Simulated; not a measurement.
The numbers below are computed, except where a source is named.
All-electron atom: Pa LVI in [Ar] 3d10 4s2 4p5 5d1 (not the ground configuration).

Code: a radial shooting solver on a logarithmic mesh with Libxc functionals. Model: scalar-relativistic Kohn-Sham, BLYP, spin-polarised, spherical densities, point nucleus; open shells are filled with parallel spins first (spin-orbit coupling, left out, can overturn this in heavy ions).

Energy parts (hartree):
part                       energy
total                 -24812.1678
kinetic                29480.8327
electron-nucleus      -58423.4907
Hartree                 4469.6395
exchange-correlation    -339.1494

Orbitals (lengths in bohr, moments of r in powers of bohr; <r^-3> diverges for s and p1/2):
orbital  occ.  eigenvalue (hartree)  <r^-3>
1s up       1             -4269.029       -
1s down     1             -4268.976       -
2s up       1             -886.9396       -
2s down     1             -886.8833       -
2p up       3             -758.1113   45500
2p down     3             -758.0447   45500
3s up       1             -303.1158       -
3s down     1             -303.0558       -
3p up       3             -266.9413   11410
3p down     3             -266.8742   11410
3d up       5             -236.3424    1286
3d down     5             -236.2732    1286
4s up       1             -144.2408       -
4s down     1             -144.0048       -
4p up       3             -130.7988    3933
4p down     2             -130.5594    3935
5d up       1             -71.93044   202.5
5d down     0             -71.67050   202.2

The highest occupied level is 5d up at -1957.3 eV. Spin moment in Bohr magnetons: 2. The density falls to 0.001 e/bohr^3 at r = 1.10 bohr. Summed over all electrons, <r^2> = 1.510 bohr^2, which gives a Langevin (diamagnetic) susceptibility term of -1.2 x 10^-6 cm^3/mol.

Timing: the calculation behind this took 0.28 s of wall time on one thread (processor not recorded).
